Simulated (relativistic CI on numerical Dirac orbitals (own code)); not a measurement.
Radial parameters of Po³⁰⁺

Calculated at this level of theory: Dirac-Coulomb-Breit CI, separate exchange-only KLI orbitals for each configuration, a model potential for QED, unscaled Slater integrals (own radial code, finite nucleus).

Slater integrals F^k, G^k are unscaled and averaged over j, outside the closed core [Ar] 3d10 4p6 4d10; ζ comes from projecting the Hamiltonian with its Breit term on Σ l·s of the shell.

- 4s²4f⁸: F^2(4f,4f) = 277810, F^4(4f,4f) = 180660, F^6(4f,4f) = 131970, ζ(4f) = 16338 cm⁻¹; <r>(4f) = 0.3754, <r^2>(4f) = 0.1621 (bohr units).
- 4s²4f⁷5s: F^2(4f,4f) = 280410, F^4(4f,4f) = 182460, F^6(4f,4f) = 133320, ζ(4f) = 16683, G^3(4f,5s) = 39074 cm⁻¹; <r>(4f) = 0.3725, <r^2>(4f) = 0.1595, <r>(5s) = 0.6729, <r^2>(5s) = 0.5046 (bohr units).
- 4s²4f⁶5s²: F^2(4f,4f) = 283190, F^4(4f,4f) = 184390, F^6(4f,4f) = 134770, ζ(4f) = 17032 cm⁻¹; <r>(4f) = 0.3694, <r^2>(4f) = 0.1567 (bohr units).

Averages of the first 5 configurations, taken without configuration mixing, which lowers the lowest level and can move excited configurations by several eV; other configurations of the list can lie among them:

```
Configuration  Parity  States  Average energy above the lowest level (eV)
       4s²4f⁸    even    3003                                        30.9
     4s²4f⁷5s     odd    6864                                       191.2
    4s²4f⁶5s²    even    3003                                       363.5
        4s4f⁹     odd    4004                                       852.1
         4f¹⁰    even    1001                                      1676.2
```

Run time: the run behind this took 0.62 s (wall time) on one thread (processor not recorded).
